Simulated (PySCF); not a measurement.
The PySCF input:
```python
from pyscf import gto, scf, dft

mol = gto.M(
    atom='''
N    -0.00000000   -0.00000000   -0.53416778
N     0.00000000    0.00000000    0.53416778
''',
    basis='6-31g',
    charge=1,
    spin=1,
    verbose=4,
)

mf = dft.UKS(mol)
mf.xc = 'revpbe'
mf.kernel()
mf.analyze()
```

Estimate the <S^2> that REVPBE/6-31G (PySCF) returns for this input.

0.751

What is the computed total energy (REVPBE/6-31G)?

-108.8845 Eh

What is the computed nuclear repulsion energy (REVPBE/6-31G)?

24.2711 Eh

These values belong to the state on which the SCF converged, which isn't shown to be the lowest.
